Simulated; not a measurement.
Species: Ce I. Configuration: [Xe] 4f1 5d1 6s2 (the NIST ground configuration).

Method: Dirac Kohn-Sham, LDA (Slater exchange, Perdew-Zunger correlation), spin-unpolarised, spherical densities, finite nucleus; open shells fill j = l - 1/2 first; Fermi nuclear charge, rms radius 4.8771 fm; computed with a radial shooting solver on a logarithmic mesh with Libxc functionals.

Energy parts (eV):
part                      energy
total                 -241043.90
kinetic                258517.95
electron-nucleus      -587278.62
Hartree                 93251.63
exchange-correlation    -5534.87

Orbitals (lengths in bohr, moments of r in powers of bohr; r(max) is where P^2 peaks):
[
 {"orbital": "1s1/2", "occ.": "2", "eigenvalue (eV)": "-40189.84", "r(max)": "0.01575", "<r^4>": "1.781e-06"},
 {"orbital": "2s1/2", "occ.": "2", "eigenvalue (eV)": "-6433.475", "r(max)": "0.08930", "<r^4>": "0.0002930"},
 {"orbital": "2p1/2", "occ.": "2", "eigenvalue (eV)": "-6077.249", "r(max)": "0.06799", "<r^4>": "0.0001841"},
 {"orbital": "2p3/2", "occ.": "4", "eigenvalue (eV)": "-5631.229", "r(max)": "0.07325", "<r^4>": "0.0002295"},
 {"orbital": "3s1/2", "occ.": "2", "eigenvalue (eV)": "-1384.787", "r(max)": "0.2551", "<r^4>": "0.01198"},
 {"orbital": "3p1/2", "occ.": "2", "eigenvalue (eV)": "-1233.521", "r(max)": "0.2417", "<r^4>": "0.01113"},
 {"orbital": "3p3/2", "occ.": "4", "eigenvalue (eV)": "-1145.919", "r(max)": "0.2532", "<r^4>": "0.01316"},
 {"orbital": "3d3/2", "occ.": "4", "eigenvalue (eV)": "-880.2826", "r(max)": "0.2032", "<r^4>": "0.01006"},
 {"orbital": "3d5/2", "occ.": "6", "eigenvalue (eV)": "-861.4492", "r(max)": "0.2064", "<r^4>": "0.01060"},
 {"orbital": "4s1/2", "occ.": "2", "eigenvalue (eV)": "-279.7286", "r(max)": "0.5934", "<r^4>": "0.3071"},
 {"orbital": "4p1/2", "occ.": "2", "eigenvalue (eV)": "-223.5420", "r(max)": "0.6025", "<r^4>": "0.3600"},
 {"orbital": "4p3/2", "occ.": "4", "eigenvalue (eV)": "-204.5908", "r(max)": "0.6272", "<r^4>": "0.4240"},
 {"orbital": "4d3/2", "occ.": "4", "eigenvalue (eV)": "-112.1549", "r(max)": "0.6479", "<r^4>": "0.6552"},
 {"orbital": "4d5/2", "occ.": "6", "eigenvalue (eV)": "-108.8370", "r(max)": "0.6560", "<r^4>": "0.6905"},
 {"orbital": "5s1/2", "occ.": "2", "eigenvalue (eV)": "-40.5949", "r(max)": "1.369", "<r^4>": "9.856"},
 {"orbital": "5p1/2", "occ.": "2", "eigenvalue (eV)": "-25.1781", "r(max)": "1.496", "<r^4>": "16.71"},
 {"orbital": "5p3/2", "occ.": "4", "eigenvalue (eV)": "-22.3812", "r(max)": "1.565", "<r^4>": "20.43"},
 {"orbital": "4f5/2", "occ.": "1", "eigenvalue (eV)": "-5.7022", "r(max)": "0.7065", "<r^4>": "7.722"},
 {"orbital": "4f7/2", "occ.": "0", "eigenvalue (eV)": "-5.3687", "r(max)": "0.7114", "<r^4>": "8.243"},
 {"orbital": "6s1/2", "occ.": "2", "eigenvalue (eV)": "-3.8691", "r(max)": "3.694", "<r^4>": "684.8"},
 {"orbital": "5d3/2", "occ.": "1", "eigenvalue (eV)": "-3.2707", "r(max)": "2.162", "<r^4>": "210.9"},
 {"orbital": "5d5/2", "occ.": "0", "eigenvalue (eV)": "-3.0685", "r(max)": "2.204", "<r^4>": "233.9"},
 {"orbital": "6p1/2", "occ.": "0", "eigenvalue (eV)": "-1.5410", "r(max)": "4.719", "<r^4>": "2152"},
 {"orbital": "6p3/2", "occ.": "0", "eigenvalue (eV)": "-1.3472", "r(max)": "4.969", "<r^4>": "2634"},
 {"orbital": "7s1/2", "occ.": "0", "eigenvalue (eV)": "-0.0846", "r(max)": "10.90", "<r^4>": "161400"}
]

The highest occupied level is 5d3/2 at -3.271 eV. The configuration is held as typed, so some empty levels lie below it. Summed over all electrons, <r^2> = 92.17 bohr^2, which gives a Langevin (diamagnetic) susceptibility term of -73 x 10^-6 cm^3/mol. For comparison, the ionisation energy in NIST's Atomic Spectra Database is 5.539 eV (measured). In exact Kohn-Sham theory the highest level is minus the ionisation energy, but local and semilocal functionals leave it too shallow, through self-interaction and a potential that decays too fast; potentials with the right tail come closer.

Beside tabulated values, note that spin-unpolarised runs miss the spin-polarisation part of the exchange energy of open shells.

Run time: the run behind this took 0.16 s of wall time on one thread (processor not recorded).
